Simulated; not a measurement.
All-electron atom: Sg IV in [Rn] 5f14 6d2.5 7p0.5 (fractional occupations, a model configuration). Calculated with a radial shooting solver on a logarithmic mesh with Libxc functionals: scalar-relativistic Kohn-Sham, MS2 meta-GGA, spin-polarised, spherical densities, finite nucleus; open shells are filled with parallel spins first (spin-orbit coupling, left out, can overturn this in heavy ions); meta-GGA in the generalised Kohn-Sham scheme; Fermi nuclear charge, rms radius 5.97 fm (estimated from 0.836 A^(1/3) + 0.57 fm).

Radial electron density D(r) = 4 pi r^2 rho(r):

```
   r/bohr * D(r) (the largest magnitude, 218, reaches the edge; | marks zero)
  0.00272 |                             *
 0.003716 |                                   *
 0.005117 |                                       *
 0.006991 |                                        *
 0.009627 |                                     *
  0.01315 |                                  *
  0.01811 |                                     *
  0.02474 |                                               *
  0.03407 |                                                      *
  0.04693 |                                               *
  0.06411 |                                           *
  0.08828 |                                                    *
   0.1206 |                                                *
   0.1661 |                                   *
   0.2269 |                                        *
   0.3125 |                            *
   0.4269 |               *
   0.5879 |               *
   0.8096 |         *
    1.106 |    *
    1.523 | *
    2.081 |*
    2.866 *
    3.915 *
    5.391 *
    7.365 *
```

D(r) has 5 maxima, at r = 0.00615, 0.0341, 0.0980, 0.232, 0.538 bohr, and minima at 0.0136, 0.0601, 0.169, 0.455 bohr, inside which lie 1.79, 10.57, 30.35, 62.97 electrons.

Run time: the calculation behind this took 0.35 s of wall time on one thread (processor not recorded).
